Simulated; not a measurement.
Consider the formal exchange of groups at the Se–C bond: `CC(=N)C[SeH]` + `[F][GeH]([F])[Cl]` → `[F][Ge]([F])([Cl])[SeH]` + `CC(C)=N`.

Gas-phase electronic energies from the program, PBE0-D4/def2-TZVP geometries. CCSD(T)/CBS is the MP2 limit (def2-TZVPP, def2-QZVPP) plus CCSD(T) − MP2 in def2-TZVPP, frozen cores. DFT in def2-TZVPP. For Ge, Se outer-core shells are correlated without core-valence functions, which leaves a few kJ/mol of doubt a bond. Scalar relativity is left out up to krypton. Each species was taken in one conformer, which may not be the lowest.

`CC(=N)C[SeH]`:

Cartesian coordinates in Å:
```
C -0.355 0.368 1.222
C -0.651 -0.117 -0.165
N -1.785 -0.101 -0.730
C 0.498 -0.676 -0.947
Se 1.803 0.694 -1.475
H 0.375 1.181 1.191
H -1.258 0.727 1.716
H 0.080 -0.435 1.824
H -2.492 0.298 -0.112
H 1.041 -1.441 -0.392
H 0.127 -1.100 -1.878
H 2.616 0.603 -0.255
```

`[F][GeH]([F])[Cl]`:

Z-matrix (Å, degrees):
```
Ge
F 1 1.713
Cl 1 2.109 2 107.8
F 1 1.713 2 105.2 3 -114.9
H 1 1.520 2 110.6 3 125.7
```

`[F][Ge]([F])([Cl])[SeH]`:

```xyz
6

F    -0.474   -0.287   -2.030
Ge   -0.047   -0.321   -0.370
F     1.377   -1.275   -0.297
Cl   -1.525   -1.397    0.692
Se    0.290    1.861    0.303
H     0.379    1.419    1.703
```

`CC(C)=N`:

Z-matrix (Å, degrees):
```
C
C 1 1.502
H 1 1.091 2 111.6
H 1 1.094 2 110.5 3 121.2
H 1 1.094 2 110.4 3 -121.1
C 2 1.497 1 115.9 3 -179.5
N 2 1.268 1 125.1 3 0.5
H 6 1.094 2 110.6 1 -58.5
H 6 1.088 2 110.2 1 -179.6
H 6 1.094 2 110.5 1 59.5
H 7 1.021 2 110.6 1 -0.0
```

| level | ΔE (kcal/mol) |
| --- | --- |
| CAM-B3LYP | -25.0 |
| MP2/def2-SVP | -24.5 |
| HF/def2-TZVPP | -25.6 |
| SCS-MP2/def2-QZVPP | -23.6 |

Q: What does CCSD(T)/CBS give? (Estimate.)

A: Computed: -24.3 kcal/mol. The listed levels differ from it by -0.7, -0.2, -1.3, 0.7 kcal/mol.

Largest T1 diagnostic among the species: 0.012.

In def2-TZVPP, CCSD(T) changes the Hartree–Fock value by +1.9 kcal/mol (the triples alone add +0.2 kcal/mol) and MP2 changes it by +1.7 kcal/mol. Leaving LDA and LC-ωPBE aside and taking each functional with its dispersion term where it has one, the values, not all of them listed here, spread over 1.6 kcal/mol, from r2SCAN0-D4 to revPBE-D4. LDA lies +1.1 kcal/mol from PBE without D4.

CCSD(T)/CBS has its own doubt, a few kJ/mol and more with outer-core shells, so smaller differences from it don't rank the levels.

Wall times of runs on species here (5 to 12 atoms): revPBE-D4/def2-TZVPP single point (4 runs), 1.4 to 5.5 s each; PBE0-D4/def2-TZVPP single point (4 runs), 2.6 to 7 s each; r2SCAN0-D4/def2-TZVPP single point (4 runs), 4.2 to 9.5 s each; CCSD(T)/def2-SVP single point (4 runs), 2.5 to 11 s each; PBE0-D4/def2-TZVP relaxation (4 runs), 24 to 42 s each; CCSD(T)/def2-TZVPP single point (4 runs), 27 s to 5.8 min each. They ran on 2 to 4 threads of Arm Neoverse V1 or Intel Xeon at 2.5 GHz (where recorded). Some hosts were shared with other jobs. The program was a development build.
